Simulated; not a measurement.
Reactions of BH3OTe, SMILES `OB[TeH]`.

Isolated molecules relaxed with PBE0-D4/def2-TZVP; ΔE leaves out vibrations. CCSD(T)/CBS adds triple-zeta CCSD(T) − MP2 to the extrapolated MP2 energy (def2 sets, frozen cores). This one scheme is used for every species, atoms too. DFT in def2-TZVPP. No spin–orbit coupling; open shells (•) take unrestricted orbitals. Spin–orbit coupling would lower the free atoms: a little for B, O; strongly for Te. Elements past krypton have def2 core potentials. For Ga, In, Te outer-core shells are correlated without core-valence functions, so the limit isn't a true one: a few kJ/mol of doubt a bond, and 10 to 20 or more in all where bonds break to atoms. Scalar relativity is left out up to krypton. One conformer a species, not always the lowest. Close contacts that the SMILES don't draw, and that count in the energies: Ga···O 2.21 Å in `OB[NH][GaH2]`.

```
                                         reaction  CCSD/CBS(def2) (kcal/mol)  PBE-D4 (kcal/mol)
               `OB[TeH]` + HCl → `ClB[TeH]` + H₂O                        7.9                7.3
                 `OB[TeH]` + `CC` → `CCBO` + H₂Te                       12.3               13.4
                  `OB[TeH]` + H₂ → `B[TeH]` + H₂O                       21.2               23.6
`OB[TeH]` + `[NH2][GaH2]` → `OB[NH][GaH2]` + H₂Te                      -12.1               -9.5
        `OB[TeH]` + `COCF` → `COC(F)[TeH]` + `BO`                       24.6               24.4
                 `OB[TeH]` → B• + 3 H• + O• + Te•                      470.9              487.9
                   `OB[TeH]` + H₂S → `OBS` + H₂Te                       -5.2               -5.9
   `OB[TeH]` + `[InH3]` → `[InH2][BH][TeH]` + H₂O                       23.9               24.9
        `OB[TeH]` + `N=CS` → `N=C(S)[TeH]` + `BO`                       19.6               19.3
```

**Question.** Give the CCSD(T)/CBS values in the same order. (An estimate is asked.)

**Answer.** The program gave: 7.3, 12.9, 21.8, -11.6, 24.2, 479.6, -5.0, 23.1, 18.9 kcal/mol.

Largest T1 diagnostic: 0.016, for `[InH2][BH][TeH]`.

Wall-clock times of runs on species here (2 to 11 atoms): PBE0-D4/def2-TZVPP single point (20 runs), 0.05 to 6.5 s each; PBE-D4/def2-TZVPP single point (20 runs), 0.1 to 12 s each; PBE0-D4/def2-TZVP relaxation (20 runs), 0.15 to 80 s each; CCSD(T)/def2-TZVPP single point (20 runs), 0.1 s to 4.4 min each; PBE0-D4/def2-TZVP vibrational analysis (19 runs), 0.15 s to 4 min each. They ran on 2 to 4 threads of various AMD EPYC, Arm Neoverse and Intel Xeon processors (where recorded). Some hosts were shared, so the times are rough. The program was a development build.
